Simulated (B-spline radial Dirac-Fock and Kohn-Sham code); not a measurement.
Lγ1 (L2-N4) energies across the elements Bk to Rf

Model: Dirac-Fock (average of configuration) total-energy differences with a finite nucleus, the Breit interaction including its frequency dependence, and self-energy and vacuum-polarisation corrections. Program: an atomic code on a B-spline grid. Free neutral atoms. No correlation.

| Z | element | energy (eV) | wavelength (Å) |
| --- | --- | --- | --- |
| 97 | Bk | 23411.1 | 0.52960 |
| 98 | Cf | 24111.9 | 0.51420 |
| 99 | Es | 24831.2 | 0.49931 |
| 100 | Fm | 25569.7 | 0.48489 |
| 101 | Md | 26328.2 | 0.47092 |
| 102 | No | 27107.5 | 0.45738 |
| 103 | Lr | 27907.7 | 0.44426 |
| 104 | Rf | 28730.4 | 0.43154 |

Question: How well does Moseley's law, √E linear in Z, describe these energies?

Answer: A straight-line fit gives √(E/eV) = 2.3558·(Z − 32.09). The slope squared is 0.4079 Ry, against 0.1875 Ry for a hydrogen-like ion. The residuals, fit less computed, are Bk -30.0, Cf -4.8, Es +12.9, Fm +22.6, Md +23.4, No +14.5, Lr -4.3, Rf -34.4 eV.
